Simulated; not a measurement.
Reaction (substitution at a C–C bond): `CCC(=O)CC(=O)CC` + `[OH][Mg][Cl]` → `C[O][Mg][Cl]` + `CCC(=O)CC(C)=O`

Calculated with an electronic-structure code (gas phase, PBE0-D4/def2-TZVP geometries, no zero-point term in ΔE). CBS: MP2 limit from def2 TZ/QZ plus the TZ coupled-cluster correction, frozen cores. DFT in def2-TZVPP. For Mg outer-core shells are correlated without core-valence functions, which leaves a few kJ/mol of doubt a bond. Each species was taken in one conformer, which may not be the lowest.

| level | ΔE (kJ/mol) |
| --- | --- |
| ωB97M-V | 59.9 |
| SCS-MP2/def2-TZVPP | 59.9 |

What does CCSD(T)/CBS give? (Best estimate.)

The program gave: +62.1 kJ/mol. The listed levels differ from it by -2.2, -2.2 kJ/mol.

Largest T1 diagnostic among the species: 0.014.

The D4 term adds +4.4 kJ/mol with B3LYP and +2.6 kJ/mol with PBE0; it sums over pairs of atoms, weighted by their polarisabilities, and B3LYP, whose exchange is more repulsive, gets the larger term. In def2-TZVPP, CCSD(T) changes the Hartree–Fock value by +14.0 kJ/mol (the triples alone add +1.3 kJ/mol) and MP2 changes it by +19.8 kJ/mol.

B3LYP here is the variant with VWN-RPA as its local correlation; programs differ in this.

CCSD(T)/CBS has its own doubt, a few kJ/mol and more with outer-core shells, so smaller differences from it don't rank the levels.

Wall-clock times of runs on species here: CCSD(T)/def2-TZVPP single point (4 runs), 2.3 to 42 s each. They ran on 2 to 4 threads of various AMD EPYC, Arm Neoverse and Intel Xeon processors, plus one NVIDIA H100 GPU for 2 of the runs. Shared hosts and GPUs; development build.
